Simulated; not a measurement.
`CC#CCC` + `[NH2][AlH2]` → `CC[NH][AlH2]` + `C#CC`  (substitution at a C–C bond)

Computed with an electronic-structure code on PBE0-D4/def2-TZVP structures; ΔE is electronic, products minus reactants. CCSD(T)/CBS adds triple-zeta CCSD(T) − MP2 to the extrapolated MP2 energy (def2 sets, frozen cores). This one scheme is used for every species. DFT in def2-TZVPP. Each species was taken in one conformer, which may not be the lowest.

| level | ΔE (kJ/mol) |
| --- | --- |
| revPBE-D4 | 50.8 |
| BHLYP-D4 | 52.9 |

(1) What does CCSD(T)/CBS give? (An estimate is asked.)

(2) What do rigid-rotor, harmonic-oscillator terms from PBE0-D4/def2-TZVP frequencies (298.15 K, 1 bar) make of the CCSD(T)/CBS value? (An estimate is asked.)

Largest T1 diagnostic among the species: 0.011.

## Answers

(1) Computed: +51.6 kJ/mol. The listed levels differ from it by -0.8, 1.3 kJ/mol.

(2) The program gave: ΔZPE = -0.2 kJ/mol, ΔH = +50.1 kJ/mol, ΔS = -24 J/(mol·K), ΔG = +57.2 kJ/mol. Modes under 50 cm⁻¹ make the entropy rough.

Leaving LDA and LC-ωPBE aside and taking each functional with its dispersion term where it has one, the values, not all of them listed here, spread over 7.3 kJ/mol, from BLYP-D4 to PBE-QIDH. At CCSD(T), def2-SVP lies −7.5 kJ/mol from the extrapolated value and def2-TZVPP −1.6 kJ/mol.

CCSD(T)/CBS has its own doubt, a few kJ/mol and more with outer-core shells, so smaller differences from it don't rank the levels.

Wall times of runs on species here (6 to 13 atoms): revPBE-D4/def2-TZVPP single point (4 runs), 0.6 to 3.1 s each; PBE0-D4/def2-TZVP vibrational analysis (4 runs), 21 s to 3.7 min each. They ran on 2 to 4 threads of Arm Neoverse V1 or Intel Xeon Platinum 8488C (where recorded). Some hosts were shared, so the times are rough. The program was a development build.
